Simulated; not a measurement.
## Energy profile

The step: C₂H₈AlN ([CH3][N]([CH3])[AlH2]) → C₂H₅N (C=NC) + AlH₃ (still joined by a long Al–N bond); bonds formed: Al1–H5; bonds broken: C4–H5; bonds weakened to dative contacts: Al1–N2 (atoms numbered as in the saddle structure below).

```
atom    x (Å)    y (Å)    z (Å)
 Al1  -0.7507   1.2476   0.6381
  N2   0.7325   0.0164   0.1019
  C3   0.5616  -1.3849   0.4639
  C4   0.3701   0.3413  -1.1138
  H5  -1.3644   1.0134  -0.9216
  H6  -1.5977   0.3660   1.6473
  H7  -0.2436   2.7343   0.8448
  H8   1.2455  -2.0063  -0.1207
  H9   0.7935  -1.5154   1.5193
 H10  -0.4623  -1.7389   0.2936
 H11   0.6460   1.3232  -1.4922
 H12   0.0697  -0.3969  -1.8607
```

Electronic energies by CCSD(T) at an estimated basis limit (MP2 extrapolated from triple and quadruple zeta, plus CCSD(T) − MP2 in triple zeta), on PBE0-D4/def2-TZVP structures; C$_{2}$H$_{8}$AlN, singlet; no counterpoise correction. Computed with an electronic-structure code (basis: def2-TZVPP and def2-QZVPP); correlated methods freeze the cores. Extrapolation: Hartree–Fock as exp(−7.88 √X), correlation as X^−2.97.

(1) Give the profile in eV, counted from the start structure. (Judge from chemistry; the value comes from the calculation.)

T1 diagnostic: at most 0.017.

Results:

(1) Computed:
| point | eV |
| --- | --- |
| start structure | 0.000 |
| saddle | 1.859 |
| end structure | 0.787 |
| separated: AlH$_{3}$ (Al1, H5, H6, H7; singlet) + C$_{2}$H$_{5}$N (linked as [CH2][N][CH3]; N2, C3, C4, H8, H9, H10, H11, H12; singlet) | 2.195 |

Such eliminations are a main way in which metal alkyl precursors decompose in metal-organic vapour deposition.

For scale, one of the runs: CCSD(T)/def2-TZVPP, 247 basis functions, launched by `dft run in.yaml --threads 4 --pin off --events-out ev --progress --plain --max-ram 9574MiB`. Time: 74 s of wall clock on 4 CPU threads of an Arm Neoverse V2; the host was shared. Peak host memory: 5 GiB.
